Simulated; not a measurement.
Input:

```yaml
crystal:
  periodic: [false, false, false]
  atoms:
    - { symbol: Ti, position_ang: [0.0, 0.0, 0.0] }
    - { symbol: Cl, position_ang: [0.0, 0.0, 2.72] }
    - { symbol: Cl, position_ang: [2.2349, 0.0, -0.7892] }
    - { symbol: Cl, position_ang: [-1.1163, 1.9339, -0.7892] }
    - { symbol: Cl, position_ang: [-1.1163, -1.9339, -0.7892] }
    - { symbol: S, position_ang: [-2.5623, 0.0, 0.8514] }
    - { symbol: H, position_ang: [-3.3179, -0.8728, 0.0594] }
    - { symbol: H, position_ang: [-1.5267, 0.0, 2.1635] }
basis:
  gaussian: { orbitals: def2-SVP }
hamiltonian:
  xc: pbe
  dispersion: d4
relax:
  f_tol: 0.15
  max_steps: 25
  restrain:
    - { distance: [0, 5], at: 3.6, k: 30.0 }
    - { distance: [7, 1], at: 2.57, k: 30.0 }
    - { distance: [0, 1], at: 2.37, k: 30.0 }
    - { distance: [7, 5], at: 1.4, k: 30.0 }
```

Launched with:

```bash
$ dft run input.yaml --threads 4 --pin off --max-ram 5120MiB --backend cpu --events-out ev --progress --plain --runs-dir out
```

Hardware: 4 threads of AMD EPYC 7B13 (Zen 3) (shared host).

Q: Roughly how long does this run take, and how much memory?

A: 21 s, with a peak of 0.27 GiB, for 7 ionic steps.
